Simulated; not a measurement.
Al(NCS)3 (AlC₃S₃N₃), relaxed as a singlet with RKS B3LYP-D4/def2-SVP, starting from the GFN2-xTB geometry. Force threshold 0.02 eV/Å.

Start:

```xyz
10

Al    0.003    0.001    0.004
N    -0.458   -1.703   -0.196
C    -0.759   -2.858   -0.337
S    -1.151   -4.344   -0.519
N    -1.249    1.234    0.259
C    -2.111    2.056    0.429
S    -3.217    3.115    0.647
N     1.714    0.471   -0.050
C     2.870    0.802   -0.092
S     4.357    1.226   -0.146
```

| step | energy (eV) | largest force component (eV/Å) | SCF passes |
| --- | --- | --- | --- |
| 1 | -46671.9428 | 1.477 | 18 |
| 2 | -46671.9962 | 0.750 | 23 |
| 3 | -46672.0118 | 0.052 | 23 |
| 4 | -46672.0119 | 0.010 | 15 |

Force components are those of the run's own axes.

End:

```xyz
10

Al    0.002    0.000    0.006
N    -0.453   -1.691   -0.195
C    -0.755   -2.846   -0.336
S    -1.152   -4.359   -0.521
N    -1.242    1.224    0.258
C    -2.101    2.047    0.427
S    -3.226    3.128    0.649
N     1.700    0.469   -0.050
C     2.856    0.798   -0.092
S     4.370    1.228   -0.147
```

By distances, no bond broke or formed. The bond that changes most is C6–S7, from 1.55 to 1.58 Å (atoms count from 1).

No frequencies were taken in this run, so the end may be a saddle point.

Run time 15 s (2 threads of AMD EPYC 7R13 on a shared host).
